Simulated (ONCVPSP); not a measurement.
**gallium (Ga): ONCV pseudisation with PBE, scalar-relativistic reference atom.**

* Element: Ga (Z = 31)
* Generator: ONCVPSP 4.0.1
* Type: optimised norm-conserving Vanderbilt (ONCV)
* Functional: PBE
* Relativity: scalar-relativistic
* Frozen core: [Ar]
* Valence charge: 13
* Reference configuration: 3d10 4s2 4p1
* Partial waves: 4s: rc 1.45 bohr, ncon 4, nbas 8, qcut 5.5 1/bohr, 2 projectors, debl 3 Ha; 4p: rc 2.50 bohr, ncon 4, nbas 7, qcut 3.1 1/bohr, 3 projectors, debl 1.6 Ha; 3d: rc 0.80 bohr, ncon 4, nbas 8, qcut 21.5 1/bohr, 2 projectors, debl 1.7 Ha
* Local potential: polynomial inside 0.75 bohr (lpopt 5, dvloc0 6 Ha)
* Core correction: none

All-electron outer shells of the reference configuration (PBE, scalar-relativistic, ld1.x):

```csv
shell,level (eV),outermost node (bohr),outermost maximum (bohr)
3s,-148.13,0.27,0.56
3p,-98.86,0.24,0.56
3d,-19.15,–,0.53
4s,-8.95,0.81,1.90
4p,-2.58,0.87,2.53
```

Does the generator finish with these settings?

No. ONCVPSP 4.0.1 stopped with "optimize: ERROR ps0norm > uunorm, code will stop": the continuity conditions at rc already need more norm inside rc than the all-electron wave has, so norm conservation cannot be met. It happened in the s channel.

Timing: the ONCVPSP run behind this lasted 0.3 s of wall time on one thread (processor not recorded).
